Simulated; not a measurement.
Task: Bk II, 96 electrons, occupied as [Rn] 5f9 7s1. All-electron calculation, Dirac Kohn-Sham, HCTH/407, spin-unpolarised, spherical densities, finite nucleus; open shells fill j = l - 1/2 first; Fermi nuclear charge, rms radius 5.82 fm (estimated from 0.836 A^(1/3) + 0.57 fm). Program: a radial shooting solver on a logarithmic mesh with Libxc functionals.

Spin-orbit splittings of the eigenvalues, e(l+1/2) - e(l-1/2), with zeta = 2 splitting/(2l+1) and mean radii in bohr:

shell  occ.  splitting (eV)  zeta (eV)  <r> j=l-1/2  <r> j=l+1/2
2p        6            4995       3330      0.04177      0.05269
3p        6               ?          ?       0.1270       0.1466
3d       10           229.8      91.93       0.1260       0.1317
4p        6           312.9      208.6       0.2907       0.3286
4d       10           56.56      22.63       0.3230       0.3340
4f       14           15.42      4.406       0.3183       0.3237
5p        6           78.87      52.58       0.6212       0.7015
5d       10           11.76      4.704       0.7729       0.8008
5f        9           1.482     0.4236        1.206        1.254
6p        6           12.21      8.141        1.487        1.754
6d        0          0.5838     0.2335        2.966        3.190
7p        0          0.8931     0.5954        4.652        5.260

Estimate the 3p splitting.

Result: 1167 eV (zeta = 778.3 eV).

Timing: the calculation behind this took 0.23 s on one thread (processor not recorded).
